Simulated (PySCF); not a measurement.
**Spinor energies of Db⁷⁰⁺ (dubnium, charge +70)**

Start: [Ar] 3d10 4s2 4p5; 4p1/2 filled at m_j = -1/2, +1/2; 4p3/2 filled at m_j = -1/2, +1/2, +3/2. Calculated with PySCF 2.14 in an uncontracted even-tempered set (15 s from 14 bohr⁻², ratio 2.8; 14 p from 19 bohr⁻², ratio 2.8; 9 d from 33 bohr⁻², ratio 2.8; 4 f from 79 bohr⁻², ratio 3): generalised Hartree-Fock with the X2C-1e Hamiltonian and a Gaussian nucleus; spin-orbit coupling (SO) screened by Boettger's factors.

| spinor shell | electrons | ε, screened SO (eV) | weight of nominal j (screened SO) | rms radius, screened SO (bohr) |
| --- | --- | --- | --- | --- |
| 1s1/2 | 2 | -166363.1 | 1.000 | 0.0123 |
| 2s1/2 | 2 | -36692.0 | 1.000 | 0.0499 |
| 2p1/2 | 2 | -35696.7 | 1.000 | 0.0412 |
| 2p3/2 | 4 | -28122.9 | 1.000 | 0.0525 |
| 3s1/2 | 2 | -12925.9 | 1.000 | 0.127 |
| 3p1/2 | 2 | -12485.4 | 1.000 | 0.120 |
| 3p3/2 | 4 | -10592.8 | 1.000 | 0.140 |
| 3d3/2 | 4 | -9954.1 | 1.000 | 0.120 |
| 3d5/2 | 6 | -9599.8 | 1.000 | 0.125 |
| 4s1/2 | 2 | -6164.9 | 1.000 | 0.265 |
| 4p1/2 | 2 | -5981.5 | 1.000 | 0.256 |
| 4p3/2 | 3 | -5345.0 | 1.000 | 0.280 |

```json
{"quantity": "E (hartree)", "screened SO": "-35196.50019"}
{"quantity": "M_J", "screened SO": "3/2"}
{"quantity": "⟨J²⟩", "screened SO": "3.750"}
{"quantity": "⟨L²⟩", "screened SO": "2.346"}
{"quantity": "⟨S²⟩", "screened SO": "1.097"}
```

Each row is a mean over spinors that exchange with the open shell spreads, by up to 19.870 eV (4s1/2).

Breit and QED terms are absent; they matter most for the inner s and p1/2 levels.

Densities and radii are taken from the X2C orbitals without a picture-change correction, which distorts them close to the nucleus.

The PySCF run behind this needed 10 s of wall time on one thread of Arm Neoverse V1. The host was shared, so the time is rough. Work shared with other runs, such as the integrals, isn't counted.
